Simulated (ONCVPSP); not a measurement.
Building the ONCV potential for Hf (Z = 72) (PBE, scalar-relativistic).

The input file (ONCVPSP 4.0.1):

```
# ATOM AND REFERENCE CONFIGURATION
# atsym  z   nc   nv     iexc    psfile
  Hf 72.00   10    4        4      upf
#
#   n    l    f
    1    0    2.00
    2    0    2.00
    2    1    6.00
    3    0    2.00
    3    1    6.00
    3    2   10.00
    4    0    2.00
    4    1    6.00
    4    2   10.00
    4    3   14.00
    5    0    2.00
    5    1    6.00
    5    2    2.00
    6    0    2.00
#
# PSEUDOPOTENTIAL AND OPTIMIZATION
# lmax
    2
#
#   l,   rc,      ep,       ncon, nbas, qcut
    0    1.85    0.00    4    8    6.00
    1    2.10    0.00    3    6    6.50
    2    2.45    0.00    4    8    5.70
#
# LOCAL POTENTIAL
# lloc, lpopt,  rc(5),   dvloc0
    4    5    1.80    0.00
#
# VANDERBILT-KLEINMAN-BYLANDER PROJECTORs
# l, nproj, debl
    0    2    0.40
    1    2    0.40
    2    2    1.10
#
# MODEL CORE CHARGE
# icmod, fcfact, rcfact
    2    0.50    1.10
#
# LOG DERIVATIVE ANALYSIS
# epsh1, epsh2, depsh
   -4.00    5.00    0.02
#
# OUTPUT GRID
# rlmax, drl
    6.00    0.01
#
# TEST CONFIGURATIONS
# ncnf
    4
# nvcnf
#   n    l    f
    4
    5    0    2.00
    5    1    6.00
    5    2    2.00
    6    0    1.00
#
    4
    5    0    2.00
    5    1    6.00
    5    2    2.00
    6    0    0.00
#
    4
    5    0    2.00
    5    1    6.00
    5    2    1.00
    6    0    0.00
#
    5
    5    0    2.00
    5    1    6.00
    5    2    1.00
    6    0    2.00
    6    1    1.00
#
```

Command:

```bash
oncvpsp.x < Hf.dat > Hf.out
```

The program printed (shortened: citation, most of the input echo, consistency checks and plot data are left out):

```
ONCVPSP  (Optimized Norm-Conservinng Vanderbilt PSeudopotential)
scalar-relativistic version 4.0.1

#   n    l    f        energy (Ha)
    1    0    2.00    -2.3993057E+03
    2    0    2.00    -4.1032280E+02
    2    1    6.00    -3.6025786E+02
    3    0    2.00    -9.3493473E+01
    3    1    6.00    -7.8539285E+01
    3    2   10.00    -6.0851548E+01
    4    0    2.00    -1.8835842E+01
    4    1    6.00    -1.3930869E+01
    4    2   10.00    -7.5950016E+00
    4    3   14.00    -6.1866015E-01
    5    0    2.00    -2.4627984E+00
    5    1    6.00    -1.3073203E+00
    5    2    2.00    -9.8817132E-02
    6    0    2.00    -1.8773180E-01

Reference configufation results
  iterations    34
  all-electron total energy (Ha)   -1.50782169D+04

Begin loop to  construct optimized pseudo wave functions
and semi-local pseudopoentials for all angular momenta

Calculating optimized projector #   1

 for l=   0

    Fraction of norm inside rc  0.954929
    Optimizing pswf for qcut=   6.00 a_B^-1,  ecut=  18.00 Ha
    Residual kinetic energy error=  2.79D-05 Ha

    Energy error per electron        Cutoff
         Ha          eV             Ha
         0.01000     0.27211        9.79
         0.00100     0.02721       13.59
         0.00010     0.00272       16.45
         0.00001     0.00027       34.14

Calculating optimized projector #   2

 for l=   0

    Fraction of norm inside rc  0.061454
    Optimizing pswf for qcut=   6.00 a_B^-1,  ecut=  18.00 Ha
    Residual kinetic energy error=  2.77D-05 Ha

    Energy error per electron        Cutoff
         Ha          eV             Ha
         0.01000     0.27211        4.41
         0.00100     0.02721       12.76
         0.00010     0.00272       16.22
         0.00001     0.00027       25.80

WARNING wellstate: negative energy specified for n= 6 l=  1
WARNING scattering state with energy  0.25000000
WARNING will be used for the first projector

   Wellstate for l =  1  n =  6
     eigenvalue =   0.2500
     asymptotic potential =   0.7500
     half-point radius =  3.6863

Calculating optimized projector #   1

 for l=   1

    Fraction of norm inside rc  0.929895
    Optimizing pswf for qcut=   6.51 a_B^-1,  ecut=  21.16 Ha
    Residual kinetic energy error=  2.89D-07 Ha

    Energy error per electron        Cutoff
         Ha          eV             Ha
         0.01000     0.27211        7.98
         0.00100     0.02721       10.28
         0.00010     0.00272       12.22
         0.00001     0.00027       13.71

Calculating optimized projector #   2

 for l=   1

    Fraction of norm inside rc  0.124650
    Optimizing pswf for qcut=   6.51 a_B^-1,  ecut=  21.16 Ha
    Residual kinetic energy error=  4.34D-07 Ha

    Energy error per electron        Cutoff
         Ha          eV             Ha
         0.01000     0.27211        6.83
         0.00100     0.02721        9.10
         0.00010     0.00272       11.26
         0.00001     0.00027       16.71

   Wellstate for l =  2  n =  7
     eigenvalue =   1.0012
     asymptotic potential =   1.5012
     half-point radius =  5.9689

Calculating optimized projector #   1

 for l=   2

    Fraction of norm inside rc  0.578294
    Optimizing pswf for qcut=   5.70 a_B^-1,  ecut=  16.27 Ha
    Residual kinetic energy error=  1.60D-06 Ha

    Energy error per electron        Cutoff
         Ha          eV             Ha
         0.01000     0.27211        8.16
         0.00100     0.02721       10.93
         0.00010     0.00272       13.06
         0.00001     0.00027       14.86

Calculating optimized projector #   2

 for l=   2

    Fraction of norm inside rc  0.116782
    Optimizing pswf for qcut=   5.70 a_B^-1,  ecut=  16.27 Ha
    Residual kinetic energy error=  3.82D-06 Ha

    Energy error per electron        Cutoff
         Ha          eV             Ha
         0.01000     0.27211        8.39
         0.00100     0.02721       11.33
         0.00010     0.00272       13.58
         0.00001     0.00027       15.77

Construct Vanderbilt / Kleinmman-Bylander projectors

B matrix Hermiticity error, ll=   0
   1   2    2.5525E-04

  Orthonormal projector coefficients  3.2572E+00 -1.2810E+00

B matrix Hermiticity error, ll=   1
   1   2    1.9372E-04

  Orthonormal projector coefficients  1.3364E+00 -3.5000E-01

B matrix Hermiticity error, ll=   2
   1   2   -6.5277E-05

  Orthonormal projector coefficients  1.5527E+00 -1.9355E-01

Model core correction analysis
  based on d2Exc/dn_idn_j

d2excae - all-electron derivatives

   -2.760277D-02   -2.409655D-02   -8.481929D-03   -1.528529D-03
   -2.409652D-02   -2.462813D-02   -1.233842D-02   -2.714485D-03
   -8.481846D-03   -1.233838D-02   -1.776238D-02   -1.577021D-02
   -1.528323D-03   -2.713960D-03   -1.576725D-02   -2.516936D-02

d2excps - pseudofunction derivatives with no core correction

   -4.803858D-02   -3.501594D-02   -1.027312D-02   -3.073489D-03
   -3.501704D-02   -3.245422D-02   -1.427820D-02   -3.491780D-03
   -1.027315D-02   -1.427821D-02   -1.922657D-02   -1.620868D-02
   -3.074069D-03   -3.491230D-03   -1.620554D-02   -2.567466D-02

rms 2nd derivative error    6.801064E-03

amplitude prefactor, scale prefactor
    6.4381    1.2947

d2excps - pseudofunction derivatives with core correction

   -2.678128D-02   -2.340794D-02   -8.620169D-03   -1.623912D-03
   -2.340781D-02   -2.441441D-02   -1.286624D-02   -2.822971D-03
   -8.620048D-03   -1.286622D-02   -1.875325D-02   -1.609098D-02
   -1.623670D-03   -2.822381D-03   -1.608780D-02   -2.551888D-02

rms 2nd derivative error    4.753813E-04

Pseudoatom total energy  -50.142358

Diagnostic tests using Vanderbilt-Kleinman-Bylander pseudopotentials
  1 or more projectors used as specified by nproj input data

   l    rcore       rmatch      e in        delta e   norm test  slope test

   0   1.8570313   1.9134148  -2.4627984  -0.0000058   1.0004162   1.0004039
   0   1.8570313   1.9134148  -0.1877318   0.0000011   0.9999952   1.0000030

   1   2.1056046   2.1695353  -1.3073203  -0.0000049   1.0002467   1.0002449
   1   2.1056046   2.1695353   0.2500000   0.0000081   0.9999934   0.9999934

   2   2.4599389   2.5346280  -0.0988171  -0.0000007   1.0000356   1.0000310
   2   2.4599389   2.5346280   1.0011829   0.0000008   1.0001816   1.0001816

 Testing for bound ghosts
   n   l    E NL Schr. Eq   E Basis Diag.   E Cutoff

   1   0       -2.462804       -2.462804     76.74
   2   0       -0.187731       -0.146569     76.74

   2   1       -1.307325       -1.307324     35.25

   3   2       -0.098818       -0.096320     56.87

 Testing for highly-localized positive-energy ghosts
       l    <radius>/rc     E Basis Diag.   E Cutoff

Test configuration 0

   n   l     f        eae           eps        diff
   1   0  2.0000-2399.30568621
   2   0  2.0000 -410.32280412
   2   1  6.0000 -360.25786044
   3   0  2.0000  -93.49347343
   3   1  6.0000  -78.53928473
   3   2 10.0000  -60.85154841
   4   0  2.0000  -18.83584153
   4   1  6.0000  -13.93086894
   4   2 10.0000   -7.59500160
   4   3 14.0000   -0.61866015
   5   0  2.0000   -2.46279842   -2.46280427   -5.85D-06
   5   1  6.0000   -1.30732029   -1.30732517   -4.88D-06
   5   2  2.0000   -0.09881713   -0.09881782   -6.92D-07
   6   0  2.0000   -0.18773180   -0.18773067    1.13D-06

    Total energies and differences
      AE_ref= -1.50782169D+04  AE_tst= -1.50782169D+04  dif=  0.00D+00
      PS_ref= -5.01423584D+01  PS_tst= -5.01423584D+01  dif= -6.39D-13
      PSP excitation error=  6.39D-13

Test configuration 1

   n   l     f        eae           eps        diff
   1   0  2.0000-2399.56221865
   2   0  2.0000 -410.57774446
   2   1  6.0000 -360.51286416
   3   0  2.0000  -93.74834921
   3   1  6.0000  -78.79416547
   3   2 10.0000  -61.10635536
   4   0  2.0000  -19.09076714
   4   1  6.0000  -14.18576903
   4   2 10.0000   -7.84979571
   4   3 14.0000   -0.87331243
   5   0  2.0000   -2.71739516   -2.71882943   -1.43D-03
   5   1  6.0000   -1.56237824   -1.56296427   -5.86D-04
   5   2  2.0000   -0.33833498   -0.33822693    1.08D-04
   6   0  1.0000   -0.40333574   -0.40311162    2.24D-04

    Total energies and differences
      AE_ref= -1.50782169D+04  AE_tst= -1.50779237D+04  dif=  2.93D-01
      PS_ref= -5.01423584D+01  PS_tst= -4.98491889D+01  dif=  2.93D-01
      PSP excitation error= -2.62D-05

Test configuration 2

   n   l     f        eae           eps        diff
   1   0  2.0000-2399.86452485
   2   0  2.0000 -410.87786526
   2   1  6.0000 -360.81309086
   3   0  2.0000  -94.04788888
   3   1  6.0000  -79.09371685
   3   2 10.0000  -61.40587446
   4   0  2.0000  -19.39047334
   4   1  6.0000  -14.48549530
   4   2 10.0000   -8.14945118
   4   3 14.0000   -1.17266053
   5   0  2.0000   -3.01650037   -3.02064840   -4.15D-03
   5   1  6.0000   -1.86045423   -1.86230623   -1.85D-03
   5   2  2.0000   -0.61387286   -0.61342892    4.44D-04

    Total energies and differences
      AE_ref= -1.50782169D+04  AE_tst= -1.50774026D+04  dif=  8.14D-01
      PS_ref= -5.01423584D+01  PS_tst= -4.93285178D+01  dif=  8.14D-01
      PSP excitation error=  4.03D-04

Test configuration 3

psatom: WARNING lschvkbb convergence error n,l,iter=   3   2   4
ea(ii),et,emin,emax -1.080003E-01 -1.188003E-01 -1.188003E-01 -1.188003E-01
run_config: WARNING for fully non-local PS atom, stg. 1
 WARNING no output for configuration 4

Test configuration 4

   n   l     f        eae           eps        diff
   1   0  2.0000-2399.42925919
   2   0  2.0000 -410.44921064
   2   1  6.0000 -360.38417567
   3   0  2.0000  -93.61847980
   3   1  6.0000  -78.66429333
   3   2 10.0000  -60.97691459
   4   0  2.0000  -18.96125366
   4   1  6.0000  -14.05652119
   4   2 10.0000   -7.72109683
   4   3 14.0000   -0.74474041
   5   0  2.0000   -2.58922751   -2.59036407   -1.14D-03
   5   1  6.0000   -1.42758917   -1.42907758   -1.49D-03
   5   2  1.0000   -0.18261200   -0.18306038   -4.48D-04
   6   0  2.0000   -0.24095941   -0.24098825   -2.88D-05
   6   1  1.0000   -0.08404710   -0.08411019   -6.31D-05

    Total energies and differences
      AE_ref= -1.50782169D+04  AE_tst= -1.50781448D+04  dif=  7.21D-02
      PS_ref= -5.01423584D+01  PS_tst= -5.00701826D+01  dif=  7.22D-02
      PSP excitation error= -6.19D-05
```

The run took about 5.5 s on one core of a shared server CPU.
